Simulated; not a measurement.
Reaction (substitution at a C–N bond): `NC1[SiH2][SiH2]1` + CH₃SH → `CSC1[SiH2][SiH2]1` + NH₃

Program: an electronic-structure code. Geometries: PBE0-D4/def2-TZVP. ΔE: electronic, gas phase. CBS: MP2 limit from def2 TZ/QZ plus the TZ coupled-cluster correction, frozen cores. This one scheme is used for every species. DFT in def2-TZVPP. Each species was taken in one conformer, which may not be the lowest.

`NC1[SiH2][SiH2]1`:

Z-matrix (Å, degrees):
```
C
Si 1 1.914
Si 1 1.914 2 71.9
N 1 1.447 2 114.9 3 109.7
H 1 1.097 2 114.2 3 -109.0
H 2 1.483 1 116.3 3 111.0
H 2 1.480 1 115.2 3 -112.3
H 3 1.480 1 115.2 2 112.3
H 3 1.483 1 116.3 2 -111.0
H 4 1.012 1 111.8 2 -159.5
H 4 1.012 1 111.8 2 78.9
```

CH₃SH:

Z-matrix (Å, degrees):
```
C
S 1 1.806
H 1 1.089 2 111.5
H 1 1.089 2 111.5 3 -123.8
H 1 1.090 2 106.2 3 118.1
H 2 1.342 1 97.1 3 61.9
```

`CSC1[SiH2][SiH2]1`:

Cartesian coordinates in Å:
```
C 1.537 1.577 0.578
S 0.678 0.210 1.367
C 0.207 -0.790 -0.026
Si -1.144 -0.006 -1.126
Si -1.438 -1.698 0.316
H 2.429 1.230 0.056
H 1.833 2.268 1.370
H 0.879 2.100 -0.120
H 1.019 -1.356 -0.482
H -1.455 1.410 -0.829
H -1.067 -0.296 -2.579
H -1.501 -3.081 -0.212
H -1.977 -1.566 1.688
```

NH₃:

Z-matrix (Å, degrees):
```
N
H 1 1.013
H 1 1.013 2 107.1
H 1 1.013 2 107.1 3 -114.5
```

CCSD(T)/CBS gives -67.1 kJ/mol.

Another level gave -62.2 kJ/mol. Which?
A. MP2/def2-TZVPP
B. PBE0-D4/def2-TZVPP
C. CCSD/def2-TZVPP
D. HF/def2-TZVPP

B. PBE0-D4 -62.2, CCSD/def2-TZVPP -57.3, HF/def2-TZVPP -44.4, MP2/def2-TZVPP -72.6 kJ/mol.

Largest T1 diagnostic among the species: 0.013.

In def2-TZVPP, CCSD(T) changes the Hartree–Fock value by −17.3 kJ/mol (the triples alone add −4.3 kJ/mol) and MP2 changes it by −28.2 kJ/mol. The D4 term adds −10.3 kJ/mol with B3LYP and −5.8 kJ/mol with PBE0; it sums over pairs of atoms, weighted by their polarisabilities, and B3LYP, whose exchange is more repulsive, gets the larger term.

B3LYP here is the variant with VWN-RPA as its local correlation; programs differ in this.

CCSD(T)/CBS has its own doubt, a few kJ/mol and more with outer-core shells, so smaller differences from it don't rank the levels.

Wall times of runs on species here (4 to 13 atoms): PBE0-D4/def2-TZVPP single point (4 runs), 0.35 to 6 s each; PBE0-D4/def2-TZVP vibrational analysis (3 runs), 7.5 s to 4.7 min each; PBE0-D4/def2-TZVP relaxation (4 runs), 2.4 to 61 s each; CCSD(T)/def2-TZVPP single point (4 runs), 1.4 s to 9.4 min each. They ran on 2 to 4 threads of various AMD EPYC, Arm Neoverse and Intel Xeon processors. The hosts were shared, and the program was a development build.
